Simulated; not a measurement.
Question: The francium ion Fr26+, 61 electrons, occupied as [Kr] 4d10 4f14 5s1. Calculated with a radial shooting solver on a logarithmic mesh with Libxc functionals: Dirac Kohn-Sham, relativistic LDA (MacDonald-Vosko exchange, VWN5 correlation), spin-unpolarised, spherical densities, finite nucleus; Fermi nuclear charge, rms radius 5.6951 fm.

Spin-orbit splittings of the eigenvalues, e(l+1/2) - e(l-1/2), with zeta = 2 splitting/(2l+1) and mean radii in bohr:

| shell | occ. | splitting (eV) | zeta (eV) | <r> j=l-1/2 | <r> j=l+1/2 |
|---|---|---|---|---|---|
| 2p | 6 | 2868 | 1912 | 0.05032 | 0.05981 |
| 3p | 6 | 653.5 | 435.7 | 0.1509 | 0.1680 |
| 3d | 10 | 137.4 | 54.97 | 0.1452 | 0.1503 |
| 4p | 6 | ? | ? | 0.3473 | 0.3811 |
| 4d | 10 | 32.21 | 12.88 | 0.3782 | 0.3883 |
| 4f | 14 | 8.269 | 2.363 | 0.3771 | 0.3818 |
| 5p | 0 | 51.19 | 34.13 | 0.6983 | 0.7475 |

Estimate the 4p splitting.

Answer: 169.0 eV (zeta = 112.7 eV).

Time and hardware: the calculation behind this took 0.13 s of wall time on one thread (processor not recorded).
